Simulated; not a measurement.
Pu IV, configuration [Xe] 4f14 5d10 5f5 6s1.5 6p6 7p0.5 (fractional occupations, a model configuration).

All-electron calculation, Dirac Kohn-Sham, LDA (Slater exchange, Perdew-Wang correlation), spin-unpolarised, spherical densities, point nucleus; open shells fill j = l - 1/2 first. Program: a radial shooting solver on a logarithmic mesh with Libxc functionals.

Energy parts (Ry):
total: -59349.6400
kinetic: 73731.3765
electron-nucleus: -153994.8185
Hartree: 21878.9276
exchange-correlation: -965.1256

Orbitals (lengths in bohr, moments of r in powers of bohr):
orbital,occ.,eigenvalue (Ry),<r>,<r^2>,<1/r>,<r^4>
1s1/2,2,-8970.077,0.01321,0.0002459,128.0,1.743e-07
2s1/2,2,-1690.756,0.05465,0.003612,32.48,0.00002340
2p1/2,2,-1631.450,0.04413,0.002478,32.35,0.00001331
2p3/2,4,-1318.299,0.05465,0.003641,23.36,0.00002607
3s1/2,2,-431.2882,0.1425,0.02339,11.78,0.0008323
3p1/2,2,-404.3640,0.1337,0.02097,11.67,0.0007035
3p3/2,4,-331.8030,0.1526,0.02707,9.283,0.001147
3d3/2,4,-289.5637,0.1314,0.02025,9.189,0.0007217
3d5/2,6,-275.0212,0.1369,0.02187,8.720,0.0008292
4s1/2,2,-112.7793,0.3091,0.1080,5.050,0.01673
4p1/2,2,-100.5914,0.3070,0.1075,4.936,0.01694
4p3/2,4,-81.44695,0.3443,0.1346,4.113,0.02640
4d3/2,4,-62.15953,0.3400,0.1332,3.938,0.02732
4d5/2,6,-58.66515,0.3510,0.1417,3.772,0.03083
4f5/2,6,-33.26328,0.3380,0.1335,3.515,0.03161
4f7/2,8,-32.33541,0.3434,0.1377,3.453,0.03351
5s1/2,2,-26.94184,0.6392,0.4570,2.260,0.2927
5p1/2,2,-22.12553,0.6632,0.4942,2.147,0.3484
5p3/2,4,-17.44204,0.7431,0.6200,1.838,0.5490
5d3/2,4,-10.41272,0.8264,0.7756,1.617,0.9062
5d5/2,6,-9.71553,0.8543,0.8289,1.554,1.037
5f5/2,5,-2.33447,1.262,1.917,1.047,7.197
5f7/2,0,-2.24892,1.293,2.014,1.021,7.983
6s1/2,1.5,-5.73702,1.394,2.169,0.9600,6.686
6p1/2,2,-4.30379,1.543,2.667,0.8572,10.35
6p3/2,4,-3.49709,1.760,3.466,0.7338,17.49
7p1/2,0.5,-1.40737,3.574,14.18,0.3566,280.2
7p3/2,0,-1.25416,3.954,17.34,0.3208,414.8

The highest occupied level is 7p1/2 at -19.148 eV. The configuration is held as typed, so some empty levels lie below it. Summed over all electrons, <r^2> = 56.28 bohr^2, which gives a Langevin (diamagnetic) susceptibility term of -44.6 x 10^-6 cm^3/mol. The density falls to 0.001 e/bohr^3 at r = 4.00 bohr.

Time and hardware: the calculation behind this took 0.24 s of wall time on one thread (processor not recorded).
